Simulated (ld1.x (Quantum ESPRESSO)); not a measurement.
# PBEsol ultrasoft dataset for francium (Fr), fully relativistic all-electron reference.

ld1.x (Quantum ESPRESSO) 7.5 was run on this input:

```
&input
   title='Fr', zed=87., rel=2, dft='PBESOL', iswitch=3,
   config='[Rn] 6d-2 7s1 7p0', rel_dist='average',
   nld=5, rlderiv=4.45, eminld=-2.0, emaxld=5.0, deld=0.02
 /
 &inputp
   pseudotype=3, tm=.true., lloc=-1, rcloc=2.70,
   nlcc=.true., new_core_ps=.true., rcore=3.45,
   which_augfun='PSQ', rmatch_augfun_nc=.true.,
   file_pseudopw='Fr.UPF', file_wfcaegen='ae.wfc', file_wfcncgen='nc.wfc', file_beta='beta', file_chi='chi', file_wfcusgen='us.wfc'
 /
6
7S  1  0   1.00   0.00  2.50  3.50  0.0
7S  1  0   0.00   1.00  2.50  3.50  0.0
7P  2  1   0.00   0.00  3.35  4.10  0.0
7P  2  1   0.00   3.65  3.35  4.10  0.0
6D  3  2  -2.00   0.20  2.75  3.60  0.0
6D  3  2  -2.00   1.45  2.75  3.60  0.0
 &test
   configts(1)='7s1 7p0'
 /
```

Command:

```bash
ld1.x < Fr.in > Fr.out
```

Output (shortened: banner, matrices, multipoles, cross overlaps and the repeated all-electron block are left out):

```
[... start of the log left out ...]
      Wfc-us  7S rcutus= 3.522  Estimated cut-off energy=     9.55 Ry
      Wfc-us  7S rcutus= 3.522  Estimated cut-off energy=     4.65 Ry
      Wfc-us  7P rcutus= 4.092  Estimated cut-off energy=     9.93 Ry
      Wfc-us  7P rcutus= 4.092  Estimated cut-off energy=     9.66 Ry
      Wfc-us  7P rcutus= 4.092  Estimated cut-off energy=     4.43 Ry
      Wfc-us  7P rcutus= 4.092  Estimated cut-off energy=     9.56 Ry
      Wfc-us  6D rcutus= 3.611  Estimated cut-off energy=     8.91 Ry
      Wfc-us  6D rcutus= 3.611  Estimated cut-off energy=     8.81 Ry
      Wfc-us  6D rcutus= 3.611  Estimated cut-off energy=    15.43 Ry
      Wfc-us  6D rcutus= 3.611  Estimated cut-off energy=    15.07 Ry

     Q pseudized with Bessel functions
     Expected ecutrho=      56.2602 due to l1=  1   l2=  2

       Warning: n=1, l=0 expected 0 nodes, found 1
       Setting wfc to zero for this iteration
       (This warning will only be printed once per wavefunction)

       Zero norm: self consistency problem; state:  1 (l=  0, j=0.5)

     ------------------- End of pseudopotential generation -------------------

 classical turning point too close to mesh           7           0          -1
 classical turning point too close to mesh           7           1           1
 classical turning point too close to mesh           7           1          -2
     Computing logarithmic derivative in   4.43870
       Zero norm: self consistency problem; state:  1 (l=  0, j=0.5)
       Zero norm: self consistency problem; state:  1 (l=  0, j=0.5)
       Zero norm: self consistency problem; state:  1 (l=  0, j=0.5)

 %%%%%%%%%%%%%%%%%%%%%%%%%%%%%%%%%%%%%%%%%%%%%%%%%%%%%%%%%%%%%%%%%%%%%%%%%%%%%%
     Error in routine run_pseudo (1):
     Errors in PS-KS equation
 %%%%%%%%%%%%%%%%%%%%%%%%%%%%%%%%%%%%%%%%%%%%%%%%%%%%%%%%%%%%%%%%%%%%%%%%%%%%%%

     stopping ...
```

The run stopped because the pseudo-atom solver did not find the valence states with the expected number of nodes, which is the usual sign of a ghost state.

The run took about 0.86 s on one core of a shared server CPU.
